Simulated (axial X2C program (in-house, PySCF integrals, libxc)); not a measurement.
## FlF: a run with one poor setting

All values were computed with an in-house all-electron X2C program for linear molecules (integrals from PySCF). Two-component (2c) means X2C with spin–orbit coupling and atomic mean-field two-electron Coulomb and Gaunt terms. Basis: Fl dyall-v2z [12s14p11d7f], F dyall-v2z [5s4p1d] (cores contracted in-house); Gaussian nuclei, density fitting, unrestricted open shells. Masses: Fl 289 u (mass number), F 18.998 u.

One setting of this run was spoiled on purpose, so its numbers are not properties of FlF. Level: B3LYP, with spin–orbit coupling; state Ω = 1/2 (⟨Sz⟩ = -0.22, ⟨Lz⟩ = 0.72 at B3LYP).

| R (Å) | E − E(lowest point) (eV) | SCF iterations |
| --- | --- | --- |
| 1.988 | 0.7705 | 10 |
| 2.079 | 0.2739 | 10 |
| 2.148 | 0.0728 | 10 |
| 2.216 | 0.0000 | 10 |
| 2.285 | 0.0072 | 10 |
| 2.365 | 0.0457 | 12 |
| 2.445 | 0.0760 | 12 |
| 2.548 | 0.1225 | 12 |
| 2.673 | 0.2622 | 12 |
| 2.856 | 0.5609 | 12 |

Fit: Re 2.240 Å, ωe 418.1 cm⁻¹, residual 44 microhartree, De 1.71 eV.

Output at the reference distance:

```
two-component X2C + atomic mean field  B3LYP
basis functions 180  fitting functions 987  grid points 500
iter        total energy     max residual
   1     -49741.353454659     3.34e-01
   2     -49741.354785234     3.53e-03
   3     -49741.354270439     9.14e-03
   4     -49741.354872323     3.72e-03
   5     -49741.354937684     1.34e-03
   6     -49741.354947866     2.33e-04
   7     -49741.354948354     4.32e-05
   8     -49741.354948494     4.34e-05
   9     -49741.354948516     1.13e-05
  10     -49741.354948517     3.26e-06
converged
one-electron -67086.70997574  Coulomb 17935.87932349  exact exchange -148.64918003  xc functional -612.88699977  nuclear repulsion 237.60867326  atomic mean-field constant -66.59678972
```

Task: Which setting was spoiled?
A. density fitting set too sparse
B. an excited determinant was followed
C. too few iterations allowed
D. virtual space cut too low
E. integration grid too coarse

Result: E. Integration grid too coarse: 30 radial and 10 angular points an atom against the usual 100 and 30 (atoms up to Ar take three quarters of the radial points).

Cost: of two timed runs behind this (inputs of 2 atoms), the shorter needed 6.2 s of wall time and the longer 22 s, on one thread of Intel Xeon at 2.3 GHz. The hosts were shared, so the times are rough.
